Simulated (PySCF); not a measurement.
# Unknown compound

An unknown has the formula C6H6Cl2Si. Its calculated NMR data are:

1H NMR (500 MHz, computed): δ 7.78 (s, 1H), 6.04 (s, 1H), 5.23 (m, 1H), 5.22 (m, 1H), 5.20 (m, 1H), 5.09 (m, 1H).

13C{1H} NMR (computed): δ 167.8 (CH), 162.9 (C), 155.3 (C), 154.8 (C), 105.7 (CH2), 102.8 (CH2).

Computational details: GFN2-xTB structure, σ from GIAO-PBE0/pcSseg-1, in PySCF 2.14.0 with density-fitted response routines (averaged over atoms made equivalent by symmetry, fast rotation or ring inversion, no solvent model, relativity neglected, single conformer).

Chemical shifts δ = σref − σ; 1H and 13C vs TMS, all at this level.

Q: Propose a structure and justify it.

A: 
1. The formula gives 4 degrees of unsaturation (1 ring in the answer).
2. 6 carbon signals for 6 carbons: no two carbons are equivalent.
3. Carbon types of the structure: 3 × C, 1 × CH, 2 × CH2, leaving 1 H on heteroatoms.
4. δC 167.8: alkene CH.
5. δC 162.9, 155.3, 154.8: fully substituted alkene carbon; as expected for a trigonal carbon in a double bond.
6. δC 105.7, 102.8: terminal =CH2 carbon; as expected for a trigonal carbon in a double bond.
7. δH 7.78: hydrogen on an alkene CH; attached to an sp2 carbon and in the plane of the double bond.
8. δH 6.04: hydrogen on a silicon bonded to C, 2 Cl.
9. δH 5.23, 5.22, 5.20, 5.09: hydrogen on a terminal =CH2 carbon; olefinic region.

These data were computed for SMILES C=C1C=C([SiH](Cl)Cl)C1=C.

This is the structure that produced the data.

Shifts are as computed. Against solution values, carbons near 30 ppm lie about +3 ppm off and those near 130 ppm about +5 ppm. Of 1211 compounds with measured shifts, 218 miss one by over three times the rms of a fit or turn the order of signals round; such compounds aren't used in these exercises. No couplings were computed; multiplicities are counted from neighbouring protons, with m where these are inequivalent, close in shift, in a saturated or five-membered ring or joined by F or P, and br s for small geminal =CH2 splittings.

The PBE0/pcSseg-1 NMR shielding run behind this (15 atoms in its input) took 33 s of wall time on one thread of Intel Xeon 6975P-C, with a peak memory of 0.94 GiB. The host was shared, so the time is rough.
